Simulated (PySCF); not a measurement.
## How methods differ on the ionisation energy of Db(96+)

Db(96+) [He] 2s2 2p5 (2P) → Db(97+) [He] 2s2 2p4 (3P), as a difference of total energies. Computed with PySCF 2.14 in an uncontracted even-tempered set (17 s from 93 bohr⁻², ratio 2.2; 14 p from 120 bohr⁻², ratio 2.2; 5 d from 460 bohr⁻², ratio 2.4; 5 f from 690 bohr⁻², ratio 2.4; 4 g from 1000 bohr⁻², ratio 2.4), with scalar relativity by spin-free X2C-1e. Correlated levels: nothing frozen; virtual orbitals above 40 to 60 times the deepest correlated orbital energy dropped. The calculations carry no spin-orbit coupling.

```tsv
method	ionisation energy (eV)
UHF	36390.9
LDA	36379.2
PBE	36389.2
PBE0	36390.1
r2SCAN	36399.2
B2PLYP	36392.3
PW91	36392.3
MP2 (all electrons)	36393.1
SCS-MP2 (all electrons)	36393.1
```

Problem. How much does correlation contribute at MP2 (all electrons)?

Solution. 36393.1 − (36390.9) = 2.2 eV, measured against UHF.

Spin-orbit coupling is strong in these open shells (close to jj coupling). The scalar numbers leave it out and a first-order estimate fails, so it can dominate the gap to the real levels.

For this ion Breit and QED terms and the two-electron picture change, all absent here, outweigh the differences among the correlated methods.

For comparison: 34300 ± 400 eV (theoretical estimate listed by NIST; NIST Atomic Spectra Database, ionization energies).
